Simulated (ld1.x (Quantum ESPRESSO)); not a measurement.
## rubidium TM semilocal: all-electron and pseudo phase curves

rubidium, norm-conserving Troullier–Martins (semilocal form), made with ld1.x (Quantum ESPRESSO) 7.5 (PBE, scalar-relativistic). Core [Ar] 3d10, reference 4s2 4p6 4d0 5s0.5 5p0 (charge +0.5). Waves: 4s (bound): rc 2.00 bohr; 4p (bound): rc 2.45 bohr; 4d (bound, empty): rc 4.52 bohr. Local part: the d channel. Core correction: a·sin(br)/r model core, default radius (core density twice the valence density).

Occupied shells without a wave of their own: 5s. They enter only through the test configuration that unscreens the potential, and ld1.x also counts them in the model core charge.

The phase is arctan(r·u′/u) with u = r·R(r), unwrapped; energies in Ry, scanned from -5 to 5 Ry. A pole is an energy at which the radial function vanishes at the test radius. The pseudo phase is shifted by a multiple of π to meet the all-electron one at the reference energy, and phase errors are pseudo minus all-electron; the curves can meet again beyond the range given. Levels narrower than the energy grid can be missing from the lists of poles. n/a: not evaluated, since a narrow level or a reset projector energy made the automatic matching unsafe.

Q: For each channel, where are the poles, and over which energies does the pseudopotential scatter like the atom?

A:

```json
{"channel": "s", "radius (bohr)": "4.93", "reference energy (Ry)": "-2.54", "poles, all-electron": "-2.52, 0.13, 2.40", "poles, pseudo": "-2.52, 0.07, 2.08, 4.88", "unbroken range about the reference energy with phases within 0.05 rad": "below -0.5", "phase error 1 Ry above the reference energy (rad)": "-0.000"}
{"channel": "p", "radius (bohr)": "4.93", "reference energy (Ry)": "-1.37", "poles, all-electron": "0.57, 2.98", "poles, pseudo": "0.55, 2.81", "unbroken range about the reference energy with phases within 0.05 rad": "n/a", "phase error 1 Ry above the reference energy (rad)": "n/a"}
{"channel": "d", "radius (bohr)": "4.93", "reference energy (Ry)": "-0.12", "poles, all-electron": "0.09, 1.56, 4.11", "poles, pseudo": "0.10, 1.86, 4.60", "unbroken range about the reference energy with phases within 0.05 rad": "below 0.3", "phase error 1 Ry above the reference energy (rad)": "+0.532"}
```

ld1.x takes every shell without a wave as core, so the model core holds the 5s electrons as well and exchange and correlation see them twice. This cancels in the reference configuration, but the file is broken for other ones, and its errors say nothing about a proper core correction.

Phases in the p channel:

```json
{"E (Ry)": "-5.00", "all-electron": "1.477", "pseudo": "1.477"}
{"E (Ry)": "-4.74", "all-electron": "1.474", "pseudo": "1.474"}
{"E (Ry)": "-4.48", "all-electron": "1.471", "pseudo": "1.471"}
{"E (Ry)": "-4.22", "all-electron": "1.468", "pseudo": "1.468"}
{"E (Ry)": "-3.96", "all-electron": "1.464", "pseudo": "1.464"}
{"E (Ry)": "-3.70", "all-electron": "1.460", "pseudo": "1.460"}
{"E (Ry)": "-3.44", "all-electron": "1.456", "pseudo": "1.456"}
{"E (Ry)": "-3.18", "all-electron": "1.451", "pseudo": "1.451"}
{"E (Ry)": "-2.92", "all-electron": "1.445", "pseudo": "1.445"}
{"E (Ry)": "-2.66", "all-electron": "1.438", "pseudo": "1.438"}
{"E (Ry)": "-2.40", "all-electron": "1.430", "pseudo": "1.430"}
{"E (Ry)": "-2.14", "all-electron": "1.419", "pseudo": "1.419"}
{"E (Ry)": "-1.88", "all-electron": "1.407", "pseudo": "1.407"}
{"E (Ry)": "-1.62", "all-electron": "1.388", "pseudo": "1.388"}
{"E (Ry)": "-1.36", "all-electron": "-1.625", "pseudo": "-1.625"}
{"E (Ry)": "-1.10", "all-electron": "-1.790", "pseudo": "-1.790"}
{"E (Ry)": "-0.84", "all-electron": "-1.840", "pseudo": "-1.840"}
{"E (Ry)": "-0.58", "all-electron": "-1.930", "pseudo": "-1.931"}
{"E (Ry)": "-0.32", "all-electron": "-2.184", "pseudo": "-2.190"}
{"E (Ry)": "-0.06", "all-electron": "-3.541", "pseudo": "-3.589"}
{"E (Ry)": "0.20", "all-electron": "-4.471", "pseudo": "-4.486"}
{"E (Ry)": "0.46", "all-electron": "-4.666", "pseudo": "-4.676"}
{"E (Ry)": "0.72", "all-electron": "-4.763", "pseudo": "-4.774"}
{"E (Ry)": "0.98", "all-electron": "-4.848", "pseudo": "-4.867"}
{"E (Ry)": "1.24", "all-electron": "-4.976", "pseudo": "-5.028"}
{"E (Ry)": "1.50", "all-electron": "-5.388", "pseudo": "-5.742"}
{"E (Ry)": "1.76", "all-electron": "-7.117", "pseudo": "-7.376"}
{"E (Ry)": "2.02", "all-electron": "-7.604", "pseudo": "-7.665"}
{"E (Ry)": "2.28", "all-electron": "-7.730", "pseudo": "-7.761"}
{"E (Ry)": "2.54", "all-electron": "-7.791", "pseudo": "-7.814"}
{"E (Ry)": "2.80", "all-electron": "-7.831", "pseudo": "-7.852"}
{"E (Ry)": "3.06", "all-electron": "-7.863", "pseudo": "-7.885"}
{"E (Ry)": "3.32", "all-electron": "-7.893", "pseudo": "-7.921"}
{"E (Ry)": "3.58", "all-electron": "-7.926", "pseudo": "-7.968"}
{"E (Ry)": "3.84", "all-electron": "-7.971", "pseudo": "-8.053"}
{"E (Ry)": "4.10", "all-electron": "-8.049", "pseudo": "-8.312"}
{"E (Ry)": "4.36", "all-electron": "-8.263", "pseudo": "-10.038"}
{"E (Ry)": "4.62", "all-electron": "-9.683", "pseudo": "-10.726"}
{"E (Ry)": "4.88", "all-electron": "-10.668", "pseudo": "-10.857"}
```

The calculation behind this needed 3.7 s on one thread (processor not recorded).
